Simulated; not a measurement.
An input meant for the cluster Ga₂H₂⁺ (charge 1, doublet).

```yaml
crystal:
  periodic: [false, false, false]
  atoms:
    - {symbol: Ga, position_ang: [0.714957, 1.046063, -0.249951]}
    - {symbol: Ga, position_ang: [-0.854496, -1.140463, -0.112566]}
    - {symbol: H, position_ang: [-0.557046, -2.888022, -0.012727]}
    - {symbol: H, position_ang: [0.594929, 2.547424, 0.045212]}
basis:
  gaussian: {orbitals: def2-TZVPP}
total_charge: 1
magnetization: {spin_polarized: true, initial_magnetization: 1}
hamiltonian: {xc: {name: PBE0}}
scf: {omitted_lower_state_checks: [starts]}
relax: {f_tol: 0.001, max_steps: 3}
```

```sh
$ dft run in.yaml --threads 4 --pin off --events-out ev --progress --plain --max-ram 3916MiB
```

Shortened log:

```
Functional definition: PBE0
944 factors; their error is unknown
mean field evaluation 1: about -104764.5652 eV, gradient 1.4e1 eV
mean field evaluation 2: about -104764.9913 eV, gradient 1.4e1 eV
mean field evaluation 4: about -104765.5273 eV, gradient 5.0e-1 eV
mean field evaluation 8: about -104765.5307 eV, gradient 4.3e-2 eV
mean field evaluation 16: about -104765.9074 eV, gradient 1.9e-4 eV
mean field -104765.90742509 eV, -3850.0760849896 hartree, gradient 7.8e-5 eV, S^2 0.771677; 0 other end points of the search recorded, 0 dependent functions left out
reference -104765.90745594 eV, -3850.0760861231 hartree; 32, 31 occupied and 92, 93 virtual orbitals, 944 factors
relax step   1: F+E_penalty+E_count = -104765.90742509 eV  Δ(F+E_penalty+E_count) = +0.000e0 eV  max|allowed force component| = 1.662e0 eV/Å  Δτ_max = 0.0000 Å  (30 SCF iters, accepted)
944 factors; their error is unknown
mean field -104766.14926008 eV, -3850.0849722613 hartree, gradient 2.4e-5 eV, S^2 0.761338; 0 other end points of the search recorded, 0 dependent functions left out
reference -104766.14929066 eV, -3850.0849733853 hartree; 32, 31 occupied and 92, 93 virtual orbitals, 944 factors
relax step   2: F+E_penalty+E_count = -104766.14926008 eV  Δ(F+E_penalty+E_count) = -2.418e-1 eV  max|allowed force component| = 9.385e-1 eV/Å  Δτ_max = 0.1842 Å  (40 SCF iters, accepted)
944 factors; their error is unknown
mean field evaluation 32: about -104766.1763 eV, gradient 1.2e-5 eV
mean field -104766.17631171 eV, -3850.0859663905 hartree, gradient 1.2e-5 eV, S^2 0.760414; 0 other end points of the search recorded, 0 dependent functions left out
reference -104766.17634220 eV, -3850.0859675110 hartree; 32, 31 occupied and 92, 93 virtual orbitals, 944 factors
relax step   3: F+E_penalty+E_count = -104766.17631171 eV  Δ(F+E_penalty+E_count) = -2.705e-2 eV  max|allowed force component| = 3.320e-1 eV/Å  Δτ_max = 0.0812 Å  (37 SCF iters, accepted)
Error: geometry relaxation did not converge after 3 steps: max|allowed force component| = 3.32e-1 eV/Å (threshold 1.0e-3). Raise `relax.max_steps` over both its present limit and 3, loosen `relax.f_tol`, or start from a geometry closer to equilibrium. Where this run's directory can be resumed (`checkpoint.write`), a resume goes on for up to `relax.max_steps` more
```

What is wrong with this run?

The relaxation is allowed too few steps for its threshold. The SCF steps converged, but the relaxation ran out of steps.

The run behind this (4 atoms in its input) lasted 6 s of wall time on 4 threads of Arm Neoverse V1. The host was shared with other jobs. The program was a development build.
